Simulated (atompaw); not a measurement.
**Building the PAW (atompaw) potential for oxygen (O) (PBE, non-relativistic).**

The input file (atompaw 4.2.0.5):

```
O 8
GGA-PBE loggrid 1500 logderivrange -6 5 276
2 2 0 0 0 0
2 1 2
0 0 0
c
v
v
2
1.20 0.95 0.85 0.70
y
-0.85
n
y
-1.8
n
y
-0.1
y
1.65
n
custom polynom gramschmidtortho sinc
bessel
0.70
1.20
1.20
1.20
0.95
1.20
PWSCFOUT
UPFDX 0.0125d0 UPFXMIN -7.d0 UPFZMESH 8.d0
END
```

Command:

```bash
atompaw < O.input > O.log
```

Output (summary file):

```
[... start of the log left out ...]
   Valence                  :      -37.45650409262525

 PAW parameters:
       lmax =            2
         rc =    1.2071788000752761
        irc =          946
   rc_shape =   0.95452083232980400
    rc_vloc =   0.85197932591784320
    rc_core =   0.69962102656007619
   Vloc: truncated form - Vps(r)=A.sin(qr)/r for r<rc
   Projector type: polynomial pseudization + Gram-Schmidt ortho.
   Sinc^2 compensation charge shape zeroed at   9.5452E-01

 Number of basis functions     6
 No.   n  nodes  l      Energy         Cp coeff         Occ
  1    2    1    0   -0.4283888E+01  0.1000000E+01  0.2000000E+01
  2  999    2    0   -0.8500000E+00 -0.7984724E+00  0.0000000E+00
  3    2    0    1   -0.3178546E+01  0.1000000E+01  0.2000000E+01
  4  999    1    1   -0.1800000E+01 -0.1001768E-02  0.0000000E+00
  5  999    0    2   -0.1000000E+00  0.1000000E+01  0.0000000E+00
  6  999    1    2    0.1650000E+01 -0.1764328E-01  0.0000000E+00

 Eigenvalues of overlap operator (in the basis of projectors):
    1       -9.74770258E-02
    2        3.85420420E-01
    3        5.37544059E-01
    4        4.17440585E+00
    5        4.90093558E+00
    6        3.25277941E+04

The overlap operator has at least one negative eigenvalue!
It might be not positive definite...
Program is stopping.
This probably means that your projectors are too similar
or that your PAW basis is incomplete.
Advice: try to change your input parameters (f.i. : reference energies).
```

The run stopped because the overlap operator built from these waves and projectors is not positive definite.

The run took about 0.09 s on one core of a shared server CPU.
